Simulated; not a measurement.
The numbers below are computed, except where a source is named.
Correlation energies from several functionals, in hartree. Species: Li2+ 1s1; Lr2+ [Rn] 5f14 7s1; Cs+ [Xe]. Level of theory: non-relativistic Kohn-Sham, exchange-only B88, spin-polarised, spherical densities, point nucleus (a radial shooting solver on a logarithmic mesh with Libxc functionals). Every spin shell is full or empty, so the densities are truly spherical. Functionals are evaluated on that one density, not self-consistently.

| functional | Li2+ | Lr2+ | Cs+ |
|---|---|---|---|
| PW92 | -0.034153 | -11.005 | -5.2389 |
| Wigner | 0 | -5.4787 | -2.8919 |
| Chachiyo | -0.033811 | -10.896 | -5.1717 |
| PBE | -0.0061633 | -6.6288 | -2.9468 |
| P86 | 0.0044592 | -7.4146 | -3.3421 |
| AM05 | -0.029822 | -10.429 | -4.8874 |
| OP (B88) | 0 | -5.5716 | -2.6939 |
| revTPSS | 0 | -6.6686 | -2.9833 |
| r2SCAN | 0 | -6.7005 | -2.9554 |
| Tao-Mo | 0 | -6.5117 | -2.8491 |

Cost: 3 timed runs behind this took 0.05 to 0.33 s of wall time each, on one thread of Arm Neoverse V2. The hosts were shared with other jobs.
